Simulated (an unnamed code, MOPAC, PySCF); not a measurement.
H8O20Si8, neutral singlet in the gas phase. 

Cartesian coordinates (Å):
```xyz
36

Si     1.5330     1.5061     1.6291
Si     1.6424     1.5621    -1.5055
Si     1.5007    -1.6330     1.5582
Si     1.6078    -1.5617    -1.5677
Si    -1.6078     1.5617     1.5677
Si    -1.5007     1.6331    -1.5582
Si    -1.6424    -1.5621     1.5055
Si    -1.5330    -1.5061    -1.6291
O     -2.0679    -1.6527    -0.0801
O     -1.6580     0.0756    -2.0625
O     -1.8148    -0.0045     2.0029
O     -2.0210     1.7594    -0.0110
O      0.0287    -1.9843    -1.7305
O     -0.0864    -2.0465     1.6642
O      0.0864     2.0465    -1.6642
O     -0.0288     1.9842     1.7305
O      2.0210    -1.7594     0.0110
O      1.8148     0.0045    -2.0029
O      1.6581    -0.0756     2.0625
O      2.0679     1.6527     0.0801
O      2.3905     2.4646     2.6409
H      3.3488     2.3626     2.6310
O      2.5655     2.5461    -2.4322
H      3.3957     2.1747    -2.7516
O      2.4200    -2.6451     2.4575
H      2.1081    -2.8328     3.3500
O      2.5704    -2.4490    -2.5477
H      2.5332    -3.4069    -2.4468
O     -2.5704     2.4490     2.5477
H     -2.5331     3.4070     2.4468
O     -2.4200     2.6451    -2.4575
H     -2.1081     2.8328    -3.3500
O     -2.5656    -2.5461     2.4322
H     -3.3957    -2.1748     2.7516
O     -2.3906    -2.4645    -2.6409
H     -3.3488    -2.3625    -2.6310
```
Charge 0, spin multiplicity 1.

All levels are single points at this geometry (B3LYP-D3(BJ)/def2-SVP); Pople sets use spherical d functions. Orbital energies aren't observables, and empty levels follow the basis.

| level | HOMO (eV) | LUMO (eV) | gap (eV) | dipole (D) | vertical IE, Delta-SCF (eV) |
|---|---|---|---|---|---|
| PBE-D3(BJ)/def2-SVPD in the unnamed code | -7.46 | -1.44 | 6.02 | 0.00 | 9.25 |
| PBE0-D3(BJ)/def2-SVPD in the unnamed code | -9.19 | -0.65 | 8.53 | 0.00 | 10.49 |
| HF/STO-3G in PySCF | -9.11 | 9.09 | 18.20 | 0.00 | – |
| AM1 in MOPAC | -12.23 | 1.11 | 13.35 | 0.00 | – |
| PM3 in MOPAC | -8.32 | 2.43 | 10.75 | 0.00 | – |
| PM6 in MOPAC | -11.22 | -1.00 | 10.22 | 0.00 | – |

The unnamed code is a program for electronic structure.
